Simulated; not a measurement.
Species: Ag2+. Configuration: [Kr] 4d9.

Method: scalar-relativistic Kohn-Sham, PBE, spin-polarised, spherical densities, finite nucleus; open shells are filled with parallel spins first (spin-orbit coupling, left out, can overturn this in heavy ions); Fermi nuclear charge, rms radius 4.5454 fm; computed with a radial shooting solver on a logarithmic mesh with Libxc functionals.

Energy parts (eV):
| part | energy |
|---|---|
| total | -144624.007 |
| kinetic | 150244.132 |
| electron-nucleus | -348578.526 |
| Hartree | 57749.480 |
| exchange-correlation | -4039.092 |

Orbitals (lengths in bohr, moments of r in powers of bohr; r(90%) holds 90 % of the orbital's charge):
orbital  occ.  eigenvalue (eV)  <1/r>  r(90%)
1s up       1        -25351.96  49.43  0.0558
1s down     1        -25351.96  49.43  0.0558
2s up       1        -3752.257  11.23   0.208
2s down     1        -3752.067  11.23   0.208
2p up       3        -3368.068  10.85   0.192
2p down     3        -3367.924  10.85   0.192
3s up       1        -706.4897  3.944   0.543
3s down     1        -706.3967  3.944   0.543
3p up       3        -580.3004  3.757   0.553
3p down     3        -580.1935  3.757   0.553
3d up       5        -381.3192  3.530   0.547
3d down     5        -381.1499  3.530   0.547
4s up       1        -117.9506  1.515    1.32
4s down     1        -117.2052  1.516    1.32
4p up       3         -81.3443  1.363    1.47
4p down     3         -80.5759  1.363    1.47
4d up       5         -29.2434  1.024    2.06
4d down     4         -28.5081  1.022    2.07

The highest occupied level is 4d down at -28.508 eV. The density falls to 0.001 e/bohr^3 at r = 3.30 bohr. Spin moment in Bohr magnetons: 1. The spin density at the nucleus is -0.8152 e/bohr^3 (1s -0.0196, 2s -0.3989, 3s 0.1503, 4s -0.5470).

Timing: the calculation behind this took 0.2 s (wall time) on one thread (processor not recorded).
